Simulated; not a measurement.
Input (HSE06/def2-TZVPD):

Input:
```yaml
crystal:
  periodic: [false, false, false]
  atoms:
    - {symbol: C, position_ang: [-1.88116160, -1.18629398, 0.06791425]}
    - {symbol: C, position_ang: [-0.91280781, -0.33881298, 0.88856773]}
    - {symbol: C, position_ang: [0.06372466, 0.55210195, 0.08570421]}
    - {symbol: C, position_ang: [0.96078474, 1.26635912, 1.04433622]}
    - {symbol: C, position_ang: [-0.72787585, 1.61180509, -0.71782299]}
    - {symbol: C, position_ang: [0.91110925, -0.26735458, -0.91632325]}
    - {symbol: C, position_ang: [1.72354987, -1.40428395, -0.30412126]}
    - {symbol: H, position_ang: [-2.53149025, -1.76365143, 0.72749209]}
    - {symbol: H, position_ang: [-2.52266539, -0.57442132, -0.56781796]}
    - {symbol: H, position_ang: [-1.35644545, -1.89547074, -0.57437710]}
    - {symbol: H, position_ang: [-1.48405685, 0.31473242, 1.55514965]}
    - {symbol: H, position_ang: [-0.32839683, -0.99243672, 1.54044760]}
    - {symbol: H, position_ang: [1.87542946, 1.72965609, 0.69594745]}
    - {symbol: H, position_ang: [0.64264743, 1.47462121, 2.05744559]}
    - {symbol: H, position_ang: [-0.04504396, 2.28665965, -1.23651415]}
    - {symbol: H, position_ang: [-1.36583023, 1.14053714, -1.46855325]}
    - {symbol: H, position_ang: [-1.35796377, 2.21021108, -0.05758519]}
    - {symbol: H, position_ang: [0.25386228, -0.66357047, -1.69466633]}
    - {symbol: H, position_ang: [1.58814539, 0.42799285, -1.42208092]}
    - {symbol: H, position_ang: [2.36941726, -1.03988493, 0.49710279]}
    - {symbol: H, position_ang: [1.08176641, -2.18025874, 0.11630657]}
    - {symbol: H, position_ang: [2.35668502, -1.87584006, -1.05782646]}
basis:
  gaussian:
    orbitals: def2-TZVPD
hamiltonian:
  xc: {name: HSE06}
magnetization: {spin_polarized: true, initial_magnetization: 1}
output: {forces: true}
```

Output:

```
Functional definition: HSE06
integrals: 0.66 GiB planned
1983 factors; their error is unknown
integrals: 0.71 GiB planned
283 factors; integrals over basis functions are off by at most 1.9e-7 eV
0.63 GiB of the device are held for the grids
3.96 GiB of device memory are held for the factors and their scratch space
mean field: 4.74 GiB planned
mean field evaluation 1: about -7477.4199 eV, gradient 6.1e1 eV
mean field evaluation 2: about -7458.0546 eV, gradient 8.5e1 eV
mean field evaluation 4: about -7495.3801 eV, gradient 5.3e0 eV
mean field evaluation 8: about -7495.5008 eV, gradient 1.1e-1 eV
mean field evaluation 16: about -7495.4427 eV, gradient 5.8e-4 eV
mean field -7495.44272302 eV, -275.4524394774 hartree, gradient 3.1e-5 eV, S^2 0.754975; 0 other end points of the search recorded, 0 dependent functions left out
the calculation of the forces begins
reference -7495.44278720 eV, -275.4524418360 hartree; 29, 28 occupied and 365, 366 virtual orbitals, 1983 factors
Total energy: -7495.44278720 eV, -275.4524418360 hartree
Atom 0 at    -1.881162    -1.186294     0.067914 Å, force     0.132568     0.125471     0.107362 eV/Å
Atom 1 at    -0.912808    -0.338813     0.888568 Å, force     0.001017     0.013166    -0.238740 eV/Å
Atom 2 at     0.063725     0.552102     0.085704 Å, force    -0.060971    -0.021516    -0.071342 eV/Å
Atom 3 at     0.960785     1.266359     1.044336 Å, force    -0.105854    -0.104514    -0.111076 eV/Å
Atom 4 at    -0.727876     1.611805    -0.717823 Å, force     0.128688    -0.171676     0.131579 eV/Å
Atom 5 at     0.911109    -0.267355    -0.916323 Å, force    -0.000781    -0.039967     0.245940 eV/Å
Atom 6 at     1.723550    -1.404284    -0.304121 Å, force    -0.105670     0.160752    -0.079088 eV/Å
Atom 7 at    -2.531490    -1.763651     0.727492 Å, force    -0.023748    -0.019071     0.023768 eV/Å
Atom 8 at    -2.522665    -0.574421    -0.567818 Å, force    -0.033694     0.026602    -0.024802 eV/Å
Atom 9 at    -1.356445    -1.895471    -0.574377 Å, force     0.026124    -0.036581    -0.026301 eV/Å
Atom 10 at    -1.484057     0.314732     1.555150 Å, force    -0.024864     0.039227     0.034007 eV/Å
Atom 11 at    -0.328397    -0.992437     1.540448 Å, force     0.042613    -0.036256     0.039453 eV/Å
Atom 12 at     1.875429     1.729656     0.695947 Å, force     0.059262     0.030574    -0.027698 eV/Å
Atom 13 at     0.642647     1.474621     2.057446 Å, force    -0.026104     0.012205     0.068532 eV/Å
Atom 14 at    -0.045044     2.286660    -1.236514 Å, force     0.037887     0.030807    -0.024313 eV/Å
Atom 15 at    -1.365830     1.140537    -1.468553 Å, force    -0.031622    -0.025686    -0.038349 eV/Å
Atom 16 at    -1.357964     2.210211    -0.057585 Å, force    -0.026218     0.029505     0.035374 eV/Å
Atom 17 at     0.253862    -0.663570    -1.694666 Å, force    -0.045212    -0.018302    -0.044613 eV/Å
Atom 18 at     1.588145     0.427993    -1.422081 Å, force     0.032373     0.041780    -0.023489 eV/Å
Atom 19 at     2.369417    -1.039885     0.497103 Å, force     0.031723     0.017018     0.032895 eV/Å
Atom 20 at     1.081766    -2.180259     0.116307 Å, force    -0.030649    -0.037890     0.016743 eV/Å
Atom 21 at     2.356685    -1.875840    -1.057826 Å, force     0.023133    -0.015647    -0.025842 eV/Å
Dipole moment:    -0.037350    -0.007222    -0.031883 e Å
```
